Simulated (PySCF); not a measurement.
Compound: C2H8BNO.
Cartesian coordinates in Å at the PBE0-D3(BJ)/def2-SVP level; atoms count from 1:
```xyz
13
C2H8BNO angstrom
B     -0.0910   -1.1620   -0.1831
C      1.2963   -0.3046   -0.3612
O      0.8986    1.0861   -0.4098
C     -0.1838    1.2265    0.4030
N     -1.1058    0.1165    0.0455
H     -0.1490   -1.8415    0.8342
H     -0.4811   -1.7553   -1.1783
H      1.8495   -0.4983   -1.2909
H      2.0039   -0.4329    0.4799
H     -0.6469    2.2138    0.2457
H      0.0476    1.0935    1.4807
H     -1.8109   -0.0704    0.7576
H     -1.5859    0.3270   -0.8299
```

Computed, not measured: PBE0-D3(BJ)/def2-SVP geometry optimisation, gas phase in PySCF.

Masses are those of the commonest isotopes; rigid-rotor values at the optimised geometry. The values belong to one conformer with, in the numbering `[BH2-:1]1[CH2:2][O:3][CH2:4][NH2+:5]1`, N5–B1–C2–O3 -7°, B1–C2–O3–C4 34°, C2–O3–C4–N5 -48°, O3–C4–N5–B1 40°.

(1) Give the principal moments of inertia and the rotational constants in cm⁻¹.

(2) Classify the top.

(3) What does the inertial defect say?

(4) Predict some low-J microwave lines.

(5) Estimate the classical rotational partition function at 10 K, 100 K and 200 K.

Results:

(1) Ia = 72.63, Ib = 76.01, Ic = 130.13 u·Å²; 505379 MHz·u·Å²/I gives 6959, 6648 and 3884 MHz, that is A = 0.23211, B = 0.22177, C = 0.12954 cm⁻¹.

(2) An asymmetric top. Ray's parameter κ = (2B − A − C)/(A − C) = 0.798; −1 is the prolate and +1 the oblate limit.

(3) Not planar: Δ = Ic − Ia − Ib = -18.51 u·Å². For a rigid frame Δ = −2 Σ m c², so Σ m c² = 9.26 u·Å² lies off the ab plane: 7.06 from hydrogen and 2.19 from heavier atoms. The atom farthest from that plane is 1.37 Å away.

(4) The dipole components are |μa| = 2.56 D, |μb| = 3.64 D, |μc| = 0.02 D. The squared components, which scale the intensities, stand as 0.49 : 1.00 : 0.00 (a : b : c). Some of the stronger lines:

```json
{"type": "a", "branch": "Q", "J(Ka,Kc)": "2(2,0) ← 2(2,1)", "MHz": "2479", "lower level (cm⁻¹)": "1.280"}
{"type": "a", "branch": "Q", "J(Ka,Kc)": "1(1,0) ← 1(1,1)", "MHz": "2765", "lower level (cm⁻¹)": "0.362"}
{"type": "b", "branch": "Q", "J(Ka,Kc)": "1(1,0) ← 1(0,1)", "MHz": "3075", "lower level (cm⁻¹)": "0.351"}
{"type": "b", "branch": "Q", "J(Ka,Kc)": "2(2,0) ← 2(1,1)", "MHz": "3410", "lower level (cm⁻¹)": "1.249"}
{"type": "b", "branch": "Q", "J(Ka,Kc)": "2(1,1) ← 2(0,2)", "MHz": "8319", "lower level (cm⁻¹)": "0.971"}
{"type": "b", "branch": "Q", "J(Ka,Kc)": "2(2,1) ← 2(1,2)", "MHz": "9225", "lower level (cm⁻¹)": "0.972"}
{"type": "a", "branch": "R", "J(Ka,Kc)": "1(0,1) ← 0(0,0)", "MHz": "10532", "lower level (cm⁻¹)": "0.000"}
{"type": "b", "branch": "R", "J(Ka,Kc)": "1(1,1) ← 0(0,0)", "MHz": "10842", "lower level (cm⁻¹)": "0.000"}
{"type": "b", "branch": "R", "J(Ka,Kc)": "2(0,2) ← 1(1,1)", "MHz": "18275", "lower level (cm⁻¹)": "0.362"}
{"type": "a", "branch": "R", "J(Ka,Kc)": "2(1,2) ← 1(1,1)", "MHz": "18299", "lower level (cm⁻¹)": "0.362"}
{"type": "a", "branch": "R", "J(Ka,Kc)": "2(0,2) ← 1(0,1)", "MHz": "18585", "lower level (cm⁻¹)": "0.351"}
{"type": "b", "branch": "R", "J(Ka,Kc)": "2(1,2) ← 1(0,1)", "MHz": "18609", "lower level (cm⁻¹)": "0.351"}
{"type": "a", "branch": "R", "J(Ka,Kc)": "2(1,1) ← 1(1,0)", "MHz": "23829", "lower level (cm⁻¹)": "0.454"}
{"type": "b", "branch": "R", "J(Ka,Kc)": "2(2,1) ← 1(1,0)", "MHz": "24759", "lower level (cm⁻¹)": "0.454"}
{"type": "b", "branch": "R", "J(Ka,Kc)": "2(2,0) ← 1(1,1)", "MHz": "30004", "lower level (cm⁻¹)": "0.362"}
```

(5) Point group C1, symmetry number σ = 1; q = (√π/σ)·√((kT/h)³/(ABC)), k/h = 20836.6 MHz/K: 398 at 10 K, 12600 at 100 K, 35600 at 200 K.

No frequency check. No vibrational averaging or centrifugal distortion is included, and the geometry carries the error of its method. Quadrupole hyperfine structure (11B, 14N) is left out.

The PBE0-D3(BJ)/def2-SVP geometry optimisation behind this (13 atoms in its input) took 43 s on one thread of Arm Neoverse V1, with a peak memory of 0.46 GiB. The host was shared with other jobs.
